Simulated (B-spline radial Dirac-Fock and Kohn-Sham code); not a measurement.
Form factor and incoherent scattering function of Cm²⁰⁺

System: the Cm²⁰⁺ ion, configuration 1s2 2s2 2p6 3s2 3p6 3d10 4s2 4p6 4d10 4f14 5s2 5p6 5d8.

The computed values come from an atomic code on a B-spline grid: Dirac-Fock orbitals of the configuration average with a finite nucleus. f₀ is the Fourier transform of the spherical electron density, S the Waller-Hartree incoherent function, and s = sin θ/λ. The electron scattering factor follows from the Mott-Bethe formula f_e = 0.023934 Å⁻¹·(Z − f₀)/s².

```
s (Å⁻¹)      f₀       S  f_e (Å)
      0  76.000   0.000        –
   0.07  75.534   0.384   99.966
   0.09  75.233   0.630   61.363
    0.1  75.055   0.774   50.129
   0.13  74.417   1.286   30.566
   0.15  73.907   1.688   23.501
   0.18  73.024   2.374   16.973
   0.21  72.008   3.143   13.021
   0.26  70.054   4.568    9.186
   0.31  67.833   6.114    7.015
   0.36  65.412   7.720    5.649
   0.44  61.294  10.314    4.291
   0.52  57.094  12.858    3.444
   0.62  52.034  15.929    2.737
   0.74  46.562  19.465    2.161
   0.89  40.841  23.630    1.667
   1.06  35.682  27.869    1.285
   1.27  30.624  32.273    0.970
   1.52  25.732  36.549    0.728
   1.81  21.226  40.757    0.546
   2.17  17.313  45.349    0.400
   2.59  14.588  50.018    0.290
   3.09  12.574  54.574    0.209
```

f₀ starts at the number of electrons, 76, and has fallen to half at s ≈ 0.98 Å⁻¹. The sum of ⟨r²⟩ over the electrons is 12.99 bohr². For an ion f_e diverges as s goes to zero, because of the net charge.
